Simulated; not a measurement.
Results of a calculation; reference values are marked as such.
Problem. Species: Hs2+. Configuration: [Rn] 5f14 6d5 7s1. Level of theory: non-relativistic Kohn-Sham, r2SCAN, spin-polarised, spherical densities, point nucleus; open shells are filled with parallel spins first (spin-orbit coupling, left out, can overturn this in heavy ions); meta-GGA in the generalised Kohn-Sham scheme; relativity is left out, which matters for an element this heavy (a radial shooting solver on a logarithmic mesh with Libxc functionals). Some entries of the table are withheld. Estimate them.

orbital  occ.  eigenvalue (eV)  <1/r> (bohr^-1)
1s down     1        -140288.1            107.4
1s up       1        -140288.1            107.4
2s up       1        -25192.63            25.66
2s down     1        -25192.32            25.66
2p up       3        -24496.69            25.70
2p down     3        -24496.46            25.70
3s up       1        -6724.708            10.26
3s down     1        -6724.645            10.26
3p up       3        -6372.848            10.22
3p down     3        -6372.787            10.22
3d up       5        -5715.826            10.19
3d down     5        -5715.667            10.19
4s up       1        -1871.717            4.807
4s down     1        -1871.639            4.807
4p up       3        -1699.495            4.734
4p down     3        -1699.384            4.734
4d up       5        -1376.509            4.601
4d down     5        -1376.325            4.601
4f up       7        -923.5407            4.412
4f down     7        -923.3513            4.412
5s up       1        -455.5786            2.333
5s down     1        -455.2138            2.332
5p up       3        -381.3944            2.249
5p down     3        -381.0431            2.247
5d up       5        -247.5186            2.067
5d down     5        -247.1498            2.066
6s up       1         -85.1318            1.014
6s down     1         -82.0636            1.030
5f up       7              (1)            1.697
5f down     7              (2)            1.704
6p up       3         -62.2433              (3)
6p down     3         -58.6189              (4)
6d up       5         -27.3723           0.6996
6d down     0         -22.4643           0.7185
7s up       1         -19.1156           0.4190

Solution. 
(1) 5f up eigenvalue (eV): -80.1821
(2) 5f down eigenvalue (eV): -79.5059
(3) 6p up <1/r> (bohr^-1): 0.9203
(4) 6p down <1/r> (bohr^-1): 0.9384

Timing: the calculation behind this took 0.24 s of wall time on one thread (processor not recorded).
